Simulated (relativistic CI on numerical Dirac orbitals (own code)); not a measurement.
# Line list: Electric-dipole lines, Ac22+

Method of calculation: Dirac-Coulomb-Breit CI, separate exchange-only KLI orbitals for each configuration, QED by a radiative potential, unscaled Slater integrals (own radial code, finite nucleus).

CI space (outside the closed core [Kr] 4d10): 4f¹⁴5s²5p⁵, 4f¹⁴5s5p⁶, 4f¹⁴5s²5p⁴5d, 4f¹⁴5s5p⁵5d, 4f¹⁴5s²5p⁴5f, 4f¹³5s²5p⁶, 4f¹⁴5s5p⁵5f, 4f¹⁴5s²5p⁴5g, 4f¹⁴5s²5p⁴6s, 4f¹⁴5p⁶5d, 4f¹⁴5s5p⁴5d², 4f¹⁴5s5p⁵5g, 4f¹⁴5s²5p³5d5f, 4f¹⁴5s²5p⁴6p, 4f¹³5s²5p⁵5d, 4f¹⁴5p⁶6s, 4f¹⁴5p⁶5f, 4f¹⁴5s5p⁵6s, 4f¹⁴5s²5p⁴6d, 4f¹⁴5s5p⁴5d6s, 4f¹⁴5s²5p³5f6s, 4f¹⁴5s5p⁵6p, 4f¹⁴5s²5p³5d², 4f¹⁴5s²5p²5d³, 4f¹⁴5s5p³5d³, 4f¹⁴5s²5p²5d²5f, 4f¹⁴5s5p³5d²5f, 4f¹⁴5p⁵5d², 4f¹⁴5p⁴5d³, 4f¹⁴5p⁴5d²5f, 4f¹³5p⁶5d², 4f¹⁴5s²5p³5d6s, 4f¹⁴5s²5p²5d²6s, 4f¹⁴5s5p³5d²6s, 4f¹⁴5s²5p²5d5f6s, 4f¹⁴5s5p³5d5f6s, 4f¹⁴5s²5p³6s², 4f¹⁴5s²5p²5d6s², 4f¹⁴5s5p³5d6s², 4f¹⁴5s²5p²5f6s², 4f¹⁴5s5p³5f6s². Double excitations out of closed p, d and f shells are left out; levels of such configurations are missing from the list, as are those of other unlisted configurations, and high levels can miss mixing partners. These lack a partner that the ground configuration has and come out too high: 4f¹⁴5s²5p⁴5g, 4f¹⁴5s5p⁵5g, 4f¹⁴5s²5p⁴6p, 4f¹³5s²5p⁵5d, 4f¹⁴5s²5p⁴6d.

```csv
λ vac (nm),Lower,Upper,A (s⁻¹),gf,Branching (%)
7.9761,4f¹⁴5s²5p⁴5d ⁴F7/2 [6],4f¹⁴5s²5p³5d² ⁴D°5/2 [120],9.79e+11,5.60e+00,63.3
7.9791,4f¹⁴5s²5p⁴5d ⁴F7/2 [6],4f¹⁴5s²5p³5d² ⁴F°7/2 [119],6.93e+11,5.29e+00,79.8
8.0208,4f¹⁴5s²5p⁴5d ²F7/2 [8],4f¹⁴5s²5p³5d² ²D°5/2 [140],9.40e+11,5.44e+00,95.8
8.0289,4f¹⁴5s²5p⁴5d ⁴F9/2 [10],4f¹⁴5s²5p³5d² ⁴G°11/2 [145],1.06e+12,1.23e+01,99.5
8.0358,4f¹⁴5s²5p⁴5d ²F7/2 [8],4f¹⁴5s²5p³5d² ²G°7/2 [137],8.70e+11,6.73e+00,80.7
8.0587,4f¹⁴5s²5p⁴5d ²D5/2 [11],4f¹⁴5s²5p³5d² ²D°5/2 [159],1.28e+12,7.46e+00,96.9
8.1507,4f¹⁴5s²5p⁵ ²P°3/2 [1],4f¹⁴5s²5p⁴5d ²P3/2 [25],1.01e+12,4.02e+00,99.6
8.1522,4f¹⁴5s²5p⁵ ²P°3/2 [1],4f¹⁴5s²5p⁴5d ²S1/2 [24],1.47e+12,2.92e+00,99.8
8.1585,4f¹⁴5s²5p⁵ ²P°3/2 [1],4f¹⁴5s²5p⁴5d ²D5/2 [23],9.30e+11,5.57e+00,100.0
8.2147,4f¹⁴5s²5p⁵ ²P°1/2 [2],4f¹⁴5s²5p⁴5d ²D3/2 [54],9.64e+11,3.90e+00,100.0
8.5113,4f¹⁴5s²5p⁴5d ⁴D5/2 [4],4f¹⁴5s²5p³5d² ⁴G°7/2 [96],5.37e+11,4.67e+00,83.1
9.3971,4f¹⁴5s²5p⁴5d ⁴F5/2 [17],4f¹⁴5s²5p⁴5f ²G°7/2 [198],9.52e+11,1.01e+01,80.9
9.3992,4f¹⁴5s²5p⁴5d ²G7/2 [18],4f¹⁴5s²5p⁴5f ²H°9/2 [199],1.04e+12,1.37e+01,85.6
9.6225,4f¹⁴5s²5p⁴5d ⁴F7/2 [6],4f¹⁴5s²5p⁴5f ²G°9/2 [83],6.28e+11,8.72e+00,86.0
9.9775,4f¹⁴5s²5p⁴5d ⁴D7/2 [19],4f¹⁴5s²5p⁴5f ⁴G°9/2 [194],7.32e+11,1.09e+01,73.1
10.265,4f¹⁴5s²5p⁴5d ²G9/2 [22],4f¹⁴5s²5p⁴5f ²H°11/2 [195],5.36e+11,1.02e+01,98.1
10.379,4f¹⁴5s²5p⁴5d ⁴F9/2 [10],4f¹⁴5s²5p⁴5f ⁴G°11/2 [78],4.16e+11,8.07e+00,100.0
10.541,4f¹⁴5s²5p⁴5d ²D5/2 [13],4f¹⁴5s²5p⁴5f ²F°7/2 [90],7.66e+11,1.02e+01,97.4
11.034,4f¹⁴5s²5p⁵ ²P°1/2 [2],4f¹⁴5s²5p⁴5d ²D3/2 [28],4.75e+11,3.47e+00,87.1
11.214,4f¹⁴5s²5p⁵ ²P°3/2 [1],4f¹⁴5s²5p⁴5d ²D5/2 [13],3.96e+11,4.47e+00,100.0
```

Terms are leading LS components. Brackets give the number of a level in order of energy, since labels repeat. The list gives strong lines, with weight on those to low levels, without lines whose two gauges differ by over a factor of 2.5, among the lowest 400 of 10861 levels, so that lines to higher ones, which can be the strongest, are missing. Levels whose partners in the same complex of configurations lie outside the list can be far off, and so can their lines. Rates are taken at the computed energies, electric ones in the length gauge.

At this charge energies of transitions that change n are usually good to better than 1 %, and those within a shell (Δn = 0) to a few per cent.

LS names give the leading component of a level, which can be under half, so a name can repeat, a term be missing and a line seem to break the LS rules.

The calculation behind this took 20 s of wall time on one thread of Intel Xeon 6975P-C (Granite Rapids). The host was shared with other jobs, which can slow a run.
